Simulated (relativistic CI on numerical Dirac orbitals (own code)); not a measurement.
## One change at a time: Pu⁵⁺

Base calculation: Dirac-Coulomb-Breit CI, KLI orbitals optimised for each configuration, QED by a radiative potential, valence Slater integrals scaled by 0.85, P86 correlation energy added to each configuration.

Configurations in the expansion (outside the closed core [Xe] 4f14 5d10): 5f³6s²6p⁶, 5f²6s²6p⁶6d, 5f³6s²6p⁵6d, 5f⁴6s²6p⁵, 5f²6s²6p⁶7s, 5f²6s²6p⁶5g, 5f²6s²6p⁶7p, 5f³6s²6p⁵7s, 5f²6s²6p⁶7d, 5f²6s²6p⁶8s, 5f²6s²6p⁶6f, 5f³6s6p⁶6d, 5f²6s²6p⁶8p, 5f6s²6p⁶6d6f, 5f⁴6s6p⁶, 5f6s²6p⁶6d7p, 5f²6s²6p⁶8d, 5f²6s²6p⁶9s, 5f²6s²6p⁶6g, 5f6s²6p⁶5g7p, 5f6s²6p⁶7s7p, 5f²6s6p⁶7s², 5f6s²6p⁶6d², 6s²6p⁶6d³, 5f6s²6p⁵6d³, 6s²6p⁶6d²7s, 6s²6p⁶5g6d², 6s²6p⁶6d²7p, 5f6s²6p⁶6d7s, 5f6s²6p⁵6d²7s, 6s²6p⁶6d7s², 6s²6p⁶5g6d7s, 6s²6p⁶6d7s7p. Double excitations out of closed p, d and f shells are left out; levels of such configurations are missing from the list, as are those of other unlisted configurations, and high levels can miss mixing partners.

The lowest level and the first level of each name with at least 55 % of one term (blank where a level has no safe partner in the second run):

```tsv
Level	Base (cm⁻¹)	Shift (cm⁻¹)
5f³6s²6p⁶ ⁴I°9/2	0.0	0.0
5f³6s²6p⁶ ⁴I°11/2	6873.9	+0.3
5f³6s²6p⁶ ⁴F°3/2	10351.4	-3.3
5f³6s²6p⁶ ⁴I°13/2	12698.1	+0.2
5f³6s²6p⁶ ⁴F°5/2	14872.7	-3.7
5f³6s²6p⁶ ⁴G°5/2	17150.9	-5.0
5f³6s²6p⁶ ⁴S°3/2	17285.0	-1.6
5f³6s²6p⁶ ⁴I°15/2	17675.8	-0.1
5f³6s²6p⁶ ⁴G°7/2	20398.7	-4.8
5f³6s²6p⁶ ⁴F°9/2	22448.9	-2.9
5f³6s²6p⁶ ²H°11/2	23471.4	-2.2
5f³6s²6p⁶ ²K°13/2	23821.1	-1.7
5f³6s²6p⁶ ⁴G°9/2	26114.9	-4.8
5f³6s²6p⁶ ²D°5/2	31066.9	-3.7
5f³6s²6p⁶ ⁴D°7/2	35530.0	-9.0
5f³6s²6p⁶ ²I°13/2	37398.8	-2.4
5f³6s²6p⁶ ²L°17/2	38622.1	-4.2
5f³6s²6p⁶ ²F°7/2	46656.7	-10.0
5f⁴6s²6p⁵ ⁶H°5/2	102995.2	-336.2
5f⁴6s²6p⁵ ⁶D°1/2	110481.3	-336.3
5f⁴6s²6p⁵ ⁶F°1/2	110992.3	-335.8
5f⁴6s²6p⁵ ⁶D°3/2	111356.5	-336.3
```

At this charge configurations can still be misplaced by up to about 7 % of their energy. Levels and lines within the n = 5 or 6 shells can be off by up to 10 % or somewhat more, and those that change n by about 2 %, since core polarisation is missing. Levels that differ in their count of f electrons can be misplaced by several ten thousand cm⁻¹, since the correlation energy of f electrons is missing or only estimated; rates across such gaps can be off by orders of magnitude.

(1) One thing was changed in a second run, which moved the levels as shown. Which?
A. configuration mixing switched off
B. self-excluded LDA correlation estimate
C. Breit term removed
D. valence Slater integrals scaled by 0.75
E. QED terms removed
F. only the first configuration

Answers

(1) B. Self-excluded LDA correlation estimate. A correlation estimate moves all levels of a configuration together before mixing; mixed levels move by a weighted share.

LS names give the leading component of a level, which can be under half, so a name can repeat, a term be missing and a line seem to break the LS rules.

Two timed runs behind this took 13 s of wall time each, on one thread of Arm Neoverse V2. The hosts were shared with other jobs.
